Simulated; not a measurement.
Born–Oppenheimer molecular dynamics of FH7SSi2 (11 atoms, charge 0, multiplicity 1). It starts at the highest image of a converged band, a first-order saddle point between two minima.

Computed with an electronic-structure code, RKS r2SCANh-D4/6-31G*.

- ensemble: NVE (velocity Verlet)
- time step: 0.5 fs
- steps asked: 158
- starting velocities drawn for: 300 K
- seed: 11099

Frames 2.5 fs apart, positions in Å, forces in eV/Å.

Velocities at 15 fs (Å/ps):

```
Si -1.95 1.40 -0.61
F 1.15 -0.86 -0.61
H -23.96 -8.32 -2.60
H -14.48 11.32 -2.10
Si 1.63 0.22 -0.40
H -33.70 -18.33 -2.73
S 1.89 -0.11 1.84
H 6.94 -13.16 2.21
H -23.66 16.55 -9.66
H 14.75 -19.64 1.02
H 1.39 6.02 -4.72
```

```xyz
11
Properties=species:S:1:pos:R:3:forces:R:3 time_fs=15 energy_less_start_eV=0.098 T=216
Si -0.765 0.000 -0.672 0.95 -0.03 -0.43
F -0.050 -1.711 0.057 -0.24 -0.39 0.34
H -0.813 1.210 -1.563 -0.13 -0.02 0.04
H -2.011 -0.727 -1.011 0.00 0.04 0.08
Si -0.237 0.795 1.462 -0.51 -0.40 0.14
H 0.759 -1.753 -0.826 -0.11 0.05 0.31
S 1.208 -0.809 -1.966 -0.87 -0.16 -1.04
H -0.721 -0.231 2.427 0.08 0.09 0.04
H 1.222 0.965 1.690 0.02 0.04 -0.16
H -0.975 2.051 1.736 0.11 0.22 0.04
H 2.083 -0.141 -1.259 0.70 0.56 0.63
11
Properties=species:S:1:pos:R:3:forces:R:3 time_fs=17.5 energy_less_start_eV=0.139 T=181
Si -0.769 0.004 -0.674 0.69 0.04 -0.61
F -0.047 -1.714 0.056 -0.33 -0.73 0.38
H -0.876 1.191 -1.569 0.00 0.20 -0.05
H -2.044 -0.698 -1.013 0.26 -0.05 0.22
Si -0.234 0.795 1.461 -1.04 -1.34 0.00
H 0.674 -1.796 -0.821 0.10 0.16 0.50
S 1.211 -0.809 -1.963 -0.55 0.39 -0.75
H -0.700 -0.259 2.432 0.17 0.30 -0.14
H 1.175 1.008 1.662 1.01 0.08 -0.02
H -0.940 2.017 1.741 -0.43 0.92 0.20
H 2.105 -0.113 -1.253 0.12 0.04 0.27
11
Properties=species:S:1:pos:R:3:forces:R:3 time_fs=20 energy_less_start_eV=0.147 T=175
Si -0.771 0.007 -0.677 0.61 0.42 -0.89
F -0.046 -1.719 0.056 -0.58 -1.06 0.77
H -0.938 1.183 -1.578 0.12 0.26 -0.01
H -2.063 -0.672 -1.002 0.32 -0.22 0.28
Si -0.233 0.792 1.460 -0.86 -0.90 0.01
H 0.595 -1.830 -0.788 0.41 0.08 0.36
S 1.214 -0.809 -1.960 -0.02 1.11 -0.24
H -0.670 -0.270 2.429 0.16 0.27 -0.09
H 1.181 1.055 1.633 0.82 -0.01 -0.04
H -0.929 2.032 1.758 -0.38 0.60 0.14
H 2.133 -0.083 -1.232 -0.61 -0.55 -0.27
11
Properties=species:S:1:pos:R:3:forces:R:3 time_fs=22.5 energy_less_start_eV=0.136 T=184
Si -0.772 0.012 -0.682 0.68 0.92 -1.17
F -0.047 -1.727 0.059 -1.11 -1.19 1.67
H -0.994 1.190 -1.587 0.23 0.13 0.12
H -2.064 -0.660 -0.974 0.19 -0.40 0.24
Si -0.234 0.787 1.459 -0.08 0.53 0.02
H 0.541 -1.861 -0.736 0.96 -0.14 -0.37
S 1.217 -0.806 -1.959 -0.18 1.21 -0.19
H -0.630 -0.267 2.421 0.06 0.02 0.15
H 1.231 1.101 1.600 -0.23 -0.26 -0.13
H -0.938 2.080 1.782 0.05 -0.33 -0.08
H 2.128 -0.082 -1.224 -0.57 -0.49 -0.27
11
Properties=species:S:1:pos:R:3:forces:R:3 time_fs=25 energy_less_start_eV=0.130 T=189
Si -0.772 0.018 -0.690 0.77 1.06 -1.18
F -0.050 -1.740 0.067 -1.04 -1.20 1.72
H -1.035 1.205 -1.590 0.29 -0.02 0.20
H -2.053 -0.671 -0.933 0.05 -0.46 0.14
Si -0.234 0.784 1.458 0.47 1.40 -0.11
H 0.543 -1.898 -0.704 0.92 -0.08 -0.48
S 1.219 -0.802 -1.957 -1.03 0.63 -0.61
H -0.586 -0.262 2.423 -0.02 -0.19 0.34
H 1.270 1.132 1.560 -0.87 -0.41 -0.12
H -0.945 2.110 1.802 0.29 -0.84 -0.21
H 2.093 -0.107 -1.229 0.18 0.11 0.31
11
Properties=species:S:1:pos:R:3:forces:R:3 time_fs=27.5 energy_less_start_eV=0.027 T=277
Si -0.770 0.027 -0.700 0.68 0.67 -0.86
F -0.057 -1.756 0.080 -0.04 -1.30 0.60
H -1.060 1.219 -1.581 0.28 -0.06 0.12
H -2.039 -0.708 -0.883 0.07 -0.29 0.01
Si -0.234 0.783 1.457 0.50 1.07 -0.19
H 0.595 -1.938 -0.695 -0.03 0.39 0.39
S 1.220 -0.796 -1.957 -1.57 0.15 -0.75
H -0.543 -0.267 2.443 -0.01 -0.09 0.20
H 1.262 1.139 1.514 -0.72 -0.37 -0.04
H -0.937 2.094 1.810 0.18 -0.65 -0.16
H 2.068 -0.127 -1.216 0.66 0.48 0.68
11
Properties=species:S:1:pos:R:3:forces:R:3 time_fs=30 energy_less_start_eV=-0.071 T=361
Si -0.767 0.037 -0.712 0.49 0.10 -0.45
F -0.065 -1.776 0.096 0.70 -1.33 0.01
H -1.068 1.230 -1.565 0.19 0.02 -0.06
H -2.020 -0.761 -0.833 0.22 0.02 -0.15
Si -0.233 0.784 1.456 0.11 -0.21 -0.24
H 0.647 -1.956 -0.665 -0.71 0.61 0.78
S 1.217 -0.790 -1.958 -0.96 0.58 0.08
H -0.501 -0.276 2.474 0.02 0.18 -0.12
H 1.213 1.124 1.465 0.14 -0.12 0.03
H -0.920 2.042 1.809 -0.24 0.14 0.05
H 2.076 -0.123 -1.168 0.04 0.01 0.06
11
Properties=species:S:1:pos:R:3:forces:R:3 time_fs=32.5 energy_less_start_eV=-0.081 T=371
Si -0.762 0.047 -0.725 0.41 -0.20 -0.21
F -0.070 -1.800 0.111 0.70 -1.24 0.33
H -1.065 1.243 -1.553 0.05 0.12 -0.20
H -1.988 -0.814 -0.792 0.27 0.28 -0.30
Si -0.232 0.785 1.454 -0.34 -1.26 -0.35
H 0.660 -1.939 -0.593 -0.62 0.30 0.48
S 1.213 -0.783 -1.959 -0.38 1.13 0.83
H -0.457 -0.276 2.498 0.01 0.28 -0.30
H 1.174 1.103 1.417 1.03 0.15 0.07
H -0.916 1.998 1.812 -0.58 0.83 0.24
H 2.087 -0.119 -1.116 -0.54 -0.40 -0.58
11
Properties=species:S:1:pos:R:3:forces:R:3 time_fs=35 energy_less_start_eV=-0.158 T=436
Si -0.757 0.057 -0.739 0.53 -0.07 -0.22
F -0.073 -1.829 0.128 -0.58 -1.04 1.70
H -1.059 1.262 -1.552 -0.04 0.08 -0.19
H -1.942 -0.851 -0.768 0.11 0.34 -0.43
Si -0.231 0.783 1.451 -0.19 -0.77 -0.42
H 0.642 -1.907 -0.497 0.76 -0.24 -0.78
S 1.208 -0.773 -1.959 -0.57 1.16 0.85
H -0.414 -0.260 2.506 -0.06 0.12 -0.21
H 1.190 1.089 1.374 0.73 0.19 0.11
H -0.945 1.998 1.828 -0.31 0.48 0.12
H 2.069 -0.135 -1.095 -0.39 -0.25 -0.53
11
Properties=species:S:1:pos:R:3:forces:R:3 time_fs=37.5 energy_less_start_eV=-0.221 T=491
Si -0.750 0.067 -0.753 0.77 0.20 -0.25
F -0.078 -1.860 0.150 -0.50 -0.99 1.64
H -1.055 1.285 -1.562 -0.05 -0.08 -0.08
H -1.889 -0.869 -0.770 -0.21 0.21 -0.50
Si -0.230 0.780 1.447 0.38 0.45 -0.55
H 0.664 -1.885 -0.441 0.75 -0.30 -0.79
S 1.202 -0.762 -1.957 -1.32 0.61 0.29
H -0.373 -0.238 2.502 -0.13 -0.18 0.05
H 1.246 1.087 1.338 -0.30 0.07 0.20
H -0.990 2.025 1.849 0.26 -0.32 -0.16
H 2.031 -0.164 -1.103 0.36 0.33 0.16
11
Properties=species:S:1:pos:R:3:forces:R:3 time_fs=40 energy_less_start_eV=-0.219 T=489
Si -0.742 0.077 -0.767 0.90 0.34 -0.22
F -0.084 -1.895 0.176 1.28 -0.81 0.22
H -1.053 1.304 -1.577 -0.02 -0.19 0.02
H -1.849 -0.874 -0.802 -0.43 0.06 -0.51
Si -0.229 0.778 1.443 0.73 1.00 -0.65
H 0.720 -1.881 -0.426 -1.05 -0.23 0.41
S 1.193 -0.749 -1.954 -1.63 0.23 0.13
H -0.341 -0.226 2.500 -0.17 -0.33 0.17
H 1.286 1.088 1.313 -0.89 0.00 0.25
H -1.021 2.036 1.862 0.55 -0.68 -0.31
H 2.012 -0.174 -1.104 0.73 0.61 0.49
11
Properties=species:S:1:pos:R:3:forces:R:3 time_fs=42.5 energy_less_start_eV=-0.365 T=614
Si -0.732 0.088 -0.782 0.77 0.24 -0.26
F -0.086 -1.933 0.204 1.46 -0.66 0.00
H -1.053 1.312 -1.590 0.00 -0.15 0.05
H -1.833 -0.875 -0.863 -0.30 0.08 -0.42
Si -0.226 0.778 1.436 0.69 0.53 -0.54
H 0.723 -1.892 -0.392 -1.24 -0.27 0.54
S 1.182 -0.736 -1.951 -0.95 0.63 0.85
H -0.319 -0.232 2.507 -0.17 -0.18 -0.02
H 1.276 1.090 1.303 -0.74 0.05 0.23
H -1.021 2.009 1.857 0.42 -0.42 -0.24
H 2.031 -0.152 -1.080 0.07 0.15 -0.18
```

Of the whole run (79 fs, mean temperature of the second half 899 K): The conserved energy stayed within 0.14 meV per atom of its start (net change -0.0039 meV per atom), so the integration is sound. The kinetic energy rose, since the run started high on the potential surface and went downhill. It ends in pieces (FH + H6SSi2), so much of that is their flight and rotation, not heat. A run of 0.079 ps of so small a system gives no equilibrium averages. The orbitals stay closed-shell, which can raise the energy where a bond breaks towards radicals; this wasn't checked here.

Run time: 10 min on 2 threads of Intel(R) Xeon(R) Platinum 8259CL CPU @ 2.50GHz (Skylake/Cascade Lake) (shared host), peak memory 0.22 GiB.
